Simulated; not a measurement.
Question: Valence configurations of Po. Calculated with a radial shooting solver on a logarithmic mesh with Libxc functionals: scalar-relativistic Kohn-Sham, LDA (Slater exchange, Perdew-Wang correlation), spin-polarised, spherical densities, point nucleus; open shells are filled with parallel spins first (spin-orbit coupling, left out, can overturn this in heavy ions). Order these by energy: [Xe] 4f13.5 5d10 6s2 6p4.5; [Hg] 6p4; [Xe] 4f13 5d10 6s1 6p6; [Xe] 4f14 5d10 6s1 6p5; [Xe] 4f14 5d8 6s2 6p6; [Xe] 4f14 5d10 6p6; [Xe] 4f13.5 5d10 6s1.5 6p5; [Xe] 4f13.5 5d10 6s1 6p5.5; [Xe] 4f13 5d10 6s2 6p5; [Xe] 4f12 5d10 6s2 6p6.

Answer: From the lowest, in eV above it: [Hg] 6p4 0.000; [Xe] 4f14 5d10 6s1 6p5 11.535; [Xe] 4f14 5d10 6p6 23.957; [Xe] 4f14 5d8 6s2 6p6 61.859; [Xe] 4f13.5 5d10 6s2 6p4.5 86.398; [Xe] 4f13.5 5d10 6s1.5 6p5 92.404; [Xe] 4f13.5 5d10 6s1 6p5.5 98.469; [Xe] 4f13 5d10 6s2 6p5 177.51; [Xe] 4f13 5d10 6s1 6p6 190.11; [Xe] 4f12 5d10 6s2 6p6 374.14. NIST lists [Hg] 6p4 as the ground configuration; this level of theory agrees among the configurations tried. The energies are those of spherical high-spin densities, not of single terms.

Timing: 10 timed runs behind this needed 0.4 to 0.49 s of wall time each (median 0.46 s), on one thread (processor not recorded).
